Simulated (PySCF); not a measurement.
Input of a run (PBE0-D3(BJ)/def2-SVP geometry optimisation, gas phase (PySCF 2.14.0)), started from GFN2-xTB:
```
{"job": {"xc": "PBE0", "basis": "def2-SVP", "d3": "d3bj", "grid": 1, "maxiter": 40, "shake": 0.03, "kind": "geom"}, "charge": 0, "multiplicity": 1}
Cu    -1.315860    -0.810860    -2.087660
S     -1.461070    -0.741710     0.098430
C     -1.020320     1.020610     0.420900
C      0.607880     1.019390     0.846140
C      1.151560    -0.197230     0.128250
C      0.237550    -1.340720     0.439180
H     -1.583340     1.393490     1.234330
H     -1.080140     1.615680    -0.477420
H      0.980590     1.967600     0.639210
H      0.582580     0.879530     1.967270
H      1.181370    -0.011430    -0.892340
H      2.184970    -0.358710     0.551570
H      0.351150    -2.190540    -0.210960
H      0.230730    -1.636410     1.517690
Cl    -1.080410    -0.684810    -4.130590
```

Output (energies in Eh, forces in Eh/bohr):
```
step   0  E = -2654.89029761  max force = 0.087040
step   1  E = -2654.91113846  max force = 0.025765
step   2  E = -2654.91316130  max force = 0.004726
step   3  E = -2654.91334958  max force = 0.001856
step   4  E = -2654.91338541  max force = 0.000750
step   5  E = -2654.91338761  max force = 0.000786
step   6  E = -2654.91338951  max force = 0.000570
step   7  E = -2654.91339184  max force = 0.000294
optimisation converged
```

Question: Summarise the run.

Answer: The energy falls by 0.628 eV over 8 energy and gradient evaluations, the largest force component goes from 0.0870 to 2.9e-04 Eh/bohr, and the atoms move by 0.085 Å rms after alignment. The bond that changes most is C3–C4 (ends: carbon bonded to C, S and 2 H; carbon bonded to 2 C and 2 H), which shortens by 0.155 Å. Bonds longer at the end by more than 0.005 Å: 10 of 15; shorter: 4. Among the angles that change most is C5–C4–H9, from 120.7° to 112.2°. Among the dihedrals that turn most is H10–C4–C5–C6, from 61° to 71°. The energy never rose by more than 1e-6 Eh on the way. The first step brought 90 % of the lowering.

Question: What are the final bond lengths?

Answer: Cu1–S2 2.201 Å, Cu1–Cl15 2.095 Å, S2–C3 1.855 Å, S2–C6 1.837 Å, C3–C4 1.528 Å, C3–H7 1.098 Å, C3–H8 1.098 Å, C4–C5 1.524 Å, C4–H9 1.100 Å, C4–H10 1.102 Å, C5–C6 1.518 Å, C5–H11 1.103 Å, C5–H12 1.101 Å, C6–H13 1.098 Å, C6–H14 1.101 Å. Numbering counts from 1 in the input's order; the species is `[Cl][Cu]<-[S]1CCCC1` (Cu(THT)Cl).

The run used 163 basis functions and 55 SCF cycles in all.

Whether it is a minimum is left open (no frequencies).

Cost: the PBE0-D3(BJ)/def2-SVP geometry optimisation behind this (15 atoms in its input) needed 5.1 min of wall time on one thread of Intel Xeon at 2.5 GHz, with a peak memory of 0.69 GiB. The host was shared with other jobs.
